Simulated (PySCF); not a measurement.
**Dipole response of Rn (radon, neutral)**

[Rn], closed-shell 1S. Calculation: PySCF 2.14, in ANO-RCC-VTZP (8s7p5d3f2g, 93 functions); scalar relativity by spin-free X2C-1e. Coupled (time-dependent) response in atomic units; α is the mean over directions. The basis has no added diffuse functions, which lowers α and C₆.

```json
{"method": "UHF", "mean α (bohr³)": "21.39", "C₆ (like pair)": "269.1", "S(−4)": "40.91"}
{"method": "PBE", "mean α (bohr³)": "22.23", "C₆ (like pair)": "281.7", "S(−4)": "46.27"}
```

S(−4) is the Cauchy moment in α(ω) = α(0) + S(−4) ω² + …

Reference α: 35 ± 2 bohr³ (recommended; Schwerdtfeger and Nagle, table of static dipole polarizabilities (2023 update)). Published C₆: 408.0 (Gould and Bucko (2016)).

α(iu) at UHF:

```json
{"u (hartree)": "0", "α(iu) (bohr³)": "21.39"}
{"u (hartree)": "0.0500", "α(iu) (bohr³)": "21.29"}
{"u (hartree)": "0.100", "α(iu) (bohr³)": "20.99"}
{"u (hartree)": "0.200", "α(iu) (bohr³)": "19.89"}
{"u (hartree)": "0.300", "α(iu) (bohr³)": "18.32"}
{"u (hartree)": "0.500", "α(iu) (bohr³)": "14.73"}
{"u (hartree)": "0.750", "α(iu) (bohr³)": "10.86"}
{"u (hartree)": "1.00", "α(iu) (bohr³)": "8.104"}
{"u (hartree)": "1.50", "α(iu) (bohr³)": "4.950"}
{"u (hartree)": "2.00", "α(iu) (bohr³)": "3.366"}
{"u (hartree)": "3.00", "α(iu) (bohr³)": "1.889"}
{"u (hartree)": "5.00", "α(iu) (bohr³)": "0.8584"}
```

Spin-orbit coupling, which splits the p, d and f shells strongly at this Z, is absent.
